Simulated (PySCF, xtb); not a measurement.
Ga(Cl)2(OH)(NH3) (Cl₂GaH₄NO), SMILES N.[OH][Ga]([Cl])[Cl] (of its parts, which are bonded in the computed structure), neutral, multiplicity 1.

GFN2-xTB in xtb 6.7.1 at its own geometry gives an orbital gap of 5.49 eV and a dipole moment of 5.02 D.

Geometry optimised at B3LYP-D3(BJ)/def2-SVP. The structure was generated by enumeration; whether it is a known compound was not checked. The values are those of a single conformer.

**Question.** What does PBE/def2-TZVP (PySCF) give? (An estimate is asked for; the answer gives what the named calculation found.)

**Answer.** gap 5.26 eV (levels -6.69 and -1.42 eV), dipole 4.88 D.
